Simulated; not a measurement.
Nd+, configuration [Kr] 4d10 4f4 5s2 5p5.75 6s1 7s0.25 (fractional occupations, a model configuration).

Calculated with a radial shooting solver on a logarithmic mesh with Libxc functionals: Dirac Kohn-Sham, PBE, spin-unpolarised, spherical densities, finite nucleus; open shells are shared between the two j in proportion to 2j + 1; Fermi nuclear charge, rms radius 4.9123 fm.

Energy parts (eV):
| part | energy |
|---|---|
| total | -262015.66 |
| kinetic | 282535.66 |
| electron-nucleus | -639715.90 |
| Hartree | 101229.49 |
| exchange-correlation | -6064.92 |

Orbitals (lengths in bohr, moments of r in powers of bohr; <r^-3> diverges for s and p1/2):
orbital     occ.  eigenvalue (eV)  <r^-3>      <r^4>      <r>      <r^2>  small-component weight
1s1/2          2        -43365.41       -  1.527e-06  0.02363  0.0007600                4.95e-02
2s1/2          2        -7017.704       -  0.0002480   0.1005    0.01197                1.08e-02
2p1/2          2        -6639.890       -  0.0001551  0.08422   0.008750                1.09e-02
2p3/2          4        -6119.824    7951  0.0001966  0.09063    0.01000                1.02e-02
3s1/2          2        -1528.602       -   0.009927   0.2659    0.08094                3.35e-03
3p1/2          2        -1367.199       -   0.009163   0.2556    0.07596                3.30e-03
3p3/2          4        -1263.374    1633    0.01095   0.2681    0.08332                3.10e-03
3d3/2          4        -982.2387   270.2   0.008216   0.2394    0.06759                2.98e-03
3d5/2          6        -959.7954   243.9   0.008685   0.2433    0.06966                2.93e-03
4s1/2          2        -310.2520       -     0.2526   0.6074     0.4165                1.04e-03
4p1/2          2        -249.3349       -     0.2939   0.6238     0.4429                9.73e-04
4p3/2          4        -226.8366   354.8     0.3505   0.6520     0.4836                9.08e-04
4d3/2          4        -126.7248   48.93     0.5339   0.7015     0.5713                7.55e-04
4d5/2          6        -122.7510   43.68     0.5655   0.7116     0.5878                7.37e-04
5s1/2          2         -48.2506       -      8.719    1.470      2.428                2.21e-04
5p1/2    1.91667         -31.9526       -      14.84    1.654      3.102                1.74e-04
5p3/2    3.83333         -28.8833   47.87      18.32    1.742      3.441                1.58e-04
4f5/2    1.71429          -9.7794   5.034      8.136    1.078      1.585                3.76e-04
4f7/2    2.28571          -9.3697   4.862      8.883    1.095      1.643                3.68e-04
6s1/2          1          -9.0533       -      436.1    3.907      17.13                3.37e-05
6p1/2          0          -6.1127       -       1026    4.807      26.04                2.23e-05
6p3/2          0          -5.7941   5.039       1219    5.025      28.44                2.07e-05
7s1/2       0.25          -3.3073       -       9740    8.699      84.09                8.97e-06

The highest occupied level is 7s1/2 at -3.307 eV. The configuration is held as typed, so some empty levels lie below it. The electron density at the nucleus is 4.536e+05 e/bohr^3.

Timing: the calculation behind this needed 0.11 s of wall time on one thread (processor not recorded).
